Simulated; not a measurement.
A set of 12 reactions (atomization), with CCSD(T)/CBS values in kJ/mol:

```json
{"reaction": "`BN[SiH]1CN1` → B• + C• + 7 H• + 2 N• + Si•", "ΔE": "4370.9"}
{"reaction": "`[F][SbH][SbH2]` → F• + 3 H• + 2 Sb•", "ΔE": "1398.9"}
{"reaction": "`CC(N)=C=O` → 3 C• + 5 H• + N• + O•", "ΔE": "4131.7"}
{"reaction": "`CCB(F)F` → B• + 2 C• + 2 F• + 5 H•", "ΔE": "4219.3"}
{"reaction": "`C[SiH2]OC(C)=O` → 3 C• + 8 H• + 2 O• + Si•", "ΔE": "5600.2"}
{"reaction": "`C=CB(C)Cl` → B• + 3 C• + Cl• + 6 H•", "ΔE": "4434.3"}
{"reaction": "`[NH2][Ge]([F])([F])[F]` → 3 F• + Ge• + 2 H• + N•", "ΔE": "2570.6"}
{"reaction": "`[NH2][Zn][SH]` → 3 H• + N• + S• + Zn (atom)", "ΔE": "1621.8"}
{"reaction": "`C=C(C)[SeH]` → 3 C• + 6 H• + Se•", "ΔE": "3779.4"}
{"reaction": "`C#[C][SnH]([CH3])[CH3]` → 4 C• + 8 H• + Sn•", "ΔE": "4866.6"}
{"reaction": "`C[S][SnH3]` → C• + 6 H• + S• + Sn•", "ΔE": "2672.6"}
{"reaction": "`N[Si@H](Cl)[Si@@H](N)F` → Cl• + F• + 6 H• + 2 N• + 2 Si•", "ΔE": "4213.8"}
```

Program: an electronic-structure code. Geometries: PBE0-D4/def2-TZVP. ΔE: electronic, gas phase. CBS: MP2 limit from def2 TZ/QZ plus the TZ coupled-cluster correction, frozen cores. This one scheme is used for every species, atoms too. Functionals use def2-TZVPP. Open shells (•) are unrestricted, without spin–orbit coupling. Spin–orbit coupling would lower the free atoms: a little for B, C, Cl, F, O, S, Si; clearly for Ge, Se; strongly for Sn. Elements past krypton have def2 core potentials. For Ge, Sb, Se, Sn outer-core shells are correlated without core-valence functions, so the limit isn't a true one: a few kJ/mol of doubt a bond, and 10 to 20 or more in all where bonds break to atoms. Scalar relativity is left out up to krypton. One conformer a species, not always the lowest.

Task: Give the mean, mean absolute and largest difference (level minus CCSD(T)/CBS, kJ/mol) for: PBE-D4, r2SCAN-D4, ωB97X-V, ωB97M-V, B2PLYP, PBE0, HF/def2-TZVPP, MP2/def2-TZVPP, CCSD/def2-TZVPP, CCSD(T)/def2-TZVPP, HF/def2-QZVPP, SCS-MP2/def2-QZVPP, MP2/CBS(def2), CCSD/CBS(def2). (An estimate is asked.)

Result: the program gave:
```tsv
level	mean	mean absolute	largest
PBE-D4	71.6	72.8	189.8
r2SCAN-D4	3.4	22.0	45.2
ωB97X-V	11.7	15.6	39.8
ωB97M-V	6.5	20.0	41.3
B2PLYP	-41.1	41.1	-69.5
PBE0	-17.3	34.8	-68.9
HF/def2-TZVPP	-1027.6	1027.6	-1492.0
MP2/def2-TZVPP	-43.1	49.8	-110.9
CCSD/def2-TZVPP	-158.4	158.4	-220.8
CCSD(T)/def2-TZVPP	-100.6	100.6	-151.4
HF/def2-QZVPP	-1020.5	1020.5	-1484.0
SCS-MP2/def2-QZVPP	9.1	22.2	39.0
MP2/CBS(def2)	57.5	67.1	106.1
CCSD/CBS(def2)	-57.7	57.7	-82.9
```

The largest T1 diagnostic in the set is 0.017, for Zn (atom) (customary mark 0.02).

CCSD(T)/CBS is a level of theory with its own doubt, and the functionals carry their triple-zeta basis error, so these figures describe this set and don't rank the functionals.

Wall-clock times of runs on species here (6 to 14 atoms): PBE-D4/def2-TZVPP single point (12 runs), 1.2 to 3.8 s each on 2 to 4 threads, plus one NVIDIA H100 GPU for 3 of the runs; r2SCAN-D4/def2-TZVPP single point (12 runs), 2.2 to 8.5 s each on 2 to 4 threads, plus one NVIDIA H100 GPU for 3 of the runs; B97M-V/def2-TZVPP single point (7 runs), 4.3 to 16 s each on 2 to 4 threads; wB97M-V/def2-TZVPP single point (12 runs), 3.3 to 26 s each on 2 to 4 threads, plus one NVIDIA H100 GPU for 3 of the runs; PBE0-D4/def2-TZVP relaxation (12 runs), 8 to 82 s each on 2 to 4 threads, plus one NVIDIA H100 GPU for 3 of the runs; CCSD(T)/def2-TZVPP single point (11 runs), 3.9 s to 3.3 min each on 2 to 4 threads, plus one NVIDIA H100 GPU for 3 of the runs. They ran on various AMD EPYC and Arm Neoverse processors (where recorded). Some hosts and some GPUs were shared, and the program was a development build.
